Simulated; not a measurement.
Species: Rn+. Configuration: [Xe] 4f14 5d9 6s2 6p5 7p1 (not the ground configuration). Calculated with a radial shooting solver on a logarithmic mesh with Libxc functionals: Dirac Kohn-Sham, LDA (Slater exchange, Perdew-Wang correlation), spin-unpolarised, spherical densities, finite nucleus; open shells are shared between the two j in proportion to 2j + 1; Fermi nuclear charge, rms radius 5.6915 fm.

Spin-orbit splittings of the eigenvalues, e(l+1/2) - e(l-1/2), with zeta = 2 splitting/(2l+1) and mean radii in bohr:

2p: occ. 6; splitting (eV) 2748; zeta (eV) 1832; <r> j=l-1/2 0.05104; <r> j=l+1/2 0.06046
3p: occ. 6; splitting (eV) 621.3; zeta (eV) 414.2; <r> j=l-1/2 0.1533; <r> j=l+1/2 0.1704
3d: occ. 10; splitting (eV) 130.2; zeta (eV) 52.08; <r> j=l-1/2 0.1475; <r> j=l+1/2 0.1527
4p: occ. 6; splitting (eV) 156.5; zeta (eV) 104.3; <r> j=l-1/2 0.3564; <r> j=l+1/2 0.3918
4d: occ. 10; splitting (eV) 29.17; zeta (eV) 11.67; <r> j=l-1/2 0.3925; <r> j=l+1/2 0.4035
4f: occ. 14; splitting (eV) 7.054; zeta (eV) 2.016; <r> j=l-1/2 0.4041; <r> j=l+1/2 0.4099
5p: occ. 6; splitting (eV) 33.34; zeta (eV) 22.23; <r> j=l-1/2 0.8074; <r> j=l+1/2 0.8902
5d: occ. 9; splitting (eV) 4.624; zeta (eV) 1.849; <r> j=l-1/2 1.040; <r> j=l+1/2 1.073
6p: occ. 5; splitting (eV) 4.793; zeta (eV) 3.195; <r> j=l-1/2 2.023; <r> j=l+1/2 2.269
6d: occ. 0; splitting (eV) 0.3072; zeta (eV) 0.1229; <r> j=l-1/2 3.596; <r> j=l+1/2 3.732
7p: occ. 1; splitting (eV) 0.6183; zeta (eV) 0.4122; <r> j=l-1/2 5.389; <r> j=l+1/2 5.891

Cost: the calculation behind this took 0.21 s of wall time on one thread (processor not recorded).
